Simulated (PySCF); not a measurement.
C3H8OS, SMILES COCSC.

The structure is a stationary point at r2SCAN-D4/def2-SVP. Other conformers were not sampled.

Two levels are set side by side: TDDFT-PBE/def2-SVPD (PySCF) and TDDFT-ωB97X/def2-SVPD (PySCF). Vertical, same geometry. The lowest singlet is HOMO→LUMO 97 % with PBE and HOMO→LUMO 46 %, HOMO→LUMO+1 26 %, HOMO→LUMO+8 12 % with the other functional; states are paired by order. Differences are taken from unrounded values.

```json
[
 {"quantity": "lowest singlet excitation (eV)", "TDDFT-PBE": "5.28"},
 {"quantity": "lowest triplet excitation (TDA) (eV)", "TDDFT-PBE": "4.94"},
 {"quantity": "first bright state (f over 0.05) (eV)", "TDDFT-PBE": "6.69"},
 {"quantity": "its oscillator strength", "TDDFT-PBE": "0.06"}
]
```

Problem. These are the TDDFT-PBE values. What does TDDFT-ωB97X give? (The exact figures need the calculation; the answer reports its results.)

Solution. 
| quantity | TDDFT-ωB97X | TDDFT-PBE minus TDDFT-ωB97X |
|---|---|---|
| lowest singlet excitation (eV) | 5.89 | -0.60 |
| lowest triplet excitation (TDA) (eV) | 5.48 | -0.54 |
| first bright state (f over 0.05) (eV) | 8.11 | -1.42 |
| its oscillator strength | 0.06 | 0.01 |

Functionals without exact exchange tend to place singlet excitations lower, as here. Differences between two approximate levels are no errors against the true value.

Rough cost on one machine, each run with all the roots and properties that it gave: TDDFT-ωB97X against TDDFT-PBE about 8 times.
